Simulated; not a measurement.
All-electron atom: Zr IV in [Ar] 3d10 4s2 4p5.75 4d1 5d0.25 (fractional occupations, a model configuration).

Calculated with a radial shooting solver on a logarithmic mesh with Libxc functionals: scalar-relativistic Kohn-Sham, PBE, spin-polarised, spherical densities, finite nucleus; open shells are filled with parallel spins first (spin-orbit coupling, left out, can overturn this in heavy ions); Fermi nuclear charge, rms radius 4.2694 fm.

Energy parts (eV):
total: -97865.612
kinetic: 100627.741
electron-nucleus: -234539.049
Hartree: 39122.468
exchange-correlation: -3076.772

Orbitals (lengths in bohr, moments of r in powers of bohr; <r^-3> diverges for s and p1/2):
orbital  occ.  eigenvalue (eV)   <r^-3>      <r^4>      <r>
1s up       1        -17855.43        -  8.872e-06  0.03707
1s down     1        -17855.40        -  8.872e-06  0.03707
2s up       1        -2500.546        -   0.001674   0.1626
2s down     1        -2500.413        -   0.001674   0.1626
2p up       3        -2233.213     2153   0.001202   0.1417
2p down     3        -2233.097     2154   0.001202   0.1417
3s up       1        -435.2670        -    0.09040   0.4584
3s down     1        -435.1668        -    0.09034   0.4584
3p up       3        -348.1650    346.5     0.1018   0.4620
3p down     3        -348.0527    346.4     0.1017   0.4620
3d up       5        -205.2415    45.08     0.1212   0.4523
3d down     5        -205.0865    45.09     0.1208   0.4521
4s up       1         -84.2574        -      3.969    1.199
4s down     1         -83.2404        -      3.934    1.196
4p up       3         -61.7918    47.25      6.395    1.334
4p down  2.75         -60.6781    47.74      6.358    1.331
4d up       1         -30.4247    3.626      24.29    1.796
4d down     0         -29.2315    3.643      24.21    1.796
4f up       0         -11.1161  0.05267      604.9    4.094
5s up       0         -25.6940        -      123.4    2.884
5s down     0         -24.5901        -      118.2    2.857
5p up       0         -20.2496    8.260      223.1    3.338
5d up    0.25         -12.9305   0.7436      791.4    4.566

The highest occupied level is 5d up at -12.930 eV. The configuration is held as typed, so some empty levels lie below it. Summed over all electrons, <r^2> = 29.19 bohr^2, which gives a Langevin (diamagnetic) susceptibility term of -23.1 x 10^-6 cm^3/mol. The density falls to 0.001 e/bohr^3 at r = 3.35 bohr. The spin density at the nucleus is -1.0985 e/bohr^3 (1s -0.0856, 2s -0.1734, 3s 0.1587, 4s -0.9981). The electron density at the nucleus is 7.61e+04 e/bohr^3 (large components only).

Run time: the run behind this took 0.21 s of wall time on one thread (processor not recorded).
